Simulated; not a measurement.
Computed with an electronic-structure code on PBE0-D4/def2-TZVP structures; ΔE is electronic, products minus reactants. CBS: MP2 limit from def2 TZ/QZ plus the TZ coupled-cluster correction, frozen cores. For Ga outer-core shells are correlated without core-valence functions, which leaves a few kJ/mol of doubt a bond. Scalar relativity is left out up to krypton. One conformer a species, not always the lowest.

`C=[C](C)[GaH][OH]` + `[SiH3]S` → `C=C(C)S[SiH3]` + `[OH][GaH2]`  (substitution at a C–Ga bond)

`C=[C](C)[GaH][OH]`:

Z-matrix (Å, degrees):
```
C
C 1 1.497
H 1 1.094 2 111.6
H 1 1.094 2 111.1 3 121.2
H 1 1.094 2 111.1 3 -121.2
Ga 2 1.948 1 120.7 3 -180.0
C 2 1.334 1 122.2 3 0.0
O 6 1.794 2 114.1 1 0.0
H 6 1.566 2 127.2 1 -179.9
H 7 1.090 2 121.7 1 0.0
H 7 1.086 2 122.4 1 179.9
H 8 0.959 6 114.5 2 -180.0
```

`[SiH3]S`:

```xyz
6

Si   -0.411    0.255   -0.211
S     1.636   -0.090    0.297
H    -0.953   -0.829   -1.069
H    -0.407    1.536   -0.956
H    -1.262    0.376    1.001
H     1.398   -1.247    0.938
```

`C=C(C)S[SiH3]`:

```xyz
13

C    -0.820    0.875   -1.263
C    -0.560    0.603    0.011
C    -1.530   -0.023    0.955
S     1.031    1.028    0.722
Si    2.078   -0.681    0.001
H    -1.787    0.631   -1.690
H    -0.087    1.344   -1.907
H    -2.480   -0.232    0.460
H    -1.128   -0.956    1.359
H    -1.714    0.637    1.808
H     2.232   -0.640   -1.475
H     3.414   -0.663    0.648
H     1.349   -1.923    0.370
```

`[OH][GaH2]`:

Z-matrix (Å, degrees):
```
Ga
O 1 1.788
H 1 1.565 2 117.5
H 1 1.556 2 113.8 3 180.0
H 2 0.959 1 114.1 3 0.0
```

```
            species  CCSD(T)/CBS(def2) energy (Eh)
`C=[C](C)[GaH][OH]`                    -2117.49458
          `[SiH3]S`                     -689.27336
    `C=C(C)S[SiH3]`                     -805.82304
       `[OH][GaH2]`                    -2000.92981
```

(1) Work out ΔE.

Largest T1 diagnostic among the species: 0.015.

Results:

(1) ΔE = (-805.82304) + (-2000.92981) − (-2117.49458) − (-689.27336) = 0.01509 Eh = +39.6 kJ/mol.

The D4 term adds −6.3 kJ/mol with B3LYP and −3.5 kJ/mol with PBE0; it sums over pairs of atoms, weighted by their polarisabilities, and B3LYP, whose exchange is more repulsive, gets the larger term. In def2-TZVPP, CCSD(T) changes the Hartree–Fock value by −3.5 kJ/mol (the triples alone add −2.6 kJ/mol) and MP2 changes it by −7.3 kJ/mol.

B3LYP here is the variant with VWN-RPA as its local correlation; programs differ in this.

Wall-clock times of runs on species here (5 to 13 atoms): PBE0-D4/def2-TZVPP single point (4 runs), 2.3 to 4.5 s each; PBE0-D4/def2-TZVP relaxation (4 runs), 7.5 s to 1.7 min each; PBE0-D4/def2-TZVP vibrational analysis (3 runs), 28 s to 2.5 min each; CCSD(T)/def2-TZVPP single point (4 runs), 8 s to 4.2 min each. They ran on 2 to 4 threads of Arm Neoverse V1 or Intel Xeon Platinum 8488C (where recorded). Some hosts were shared with other jobs. The program was a development build.
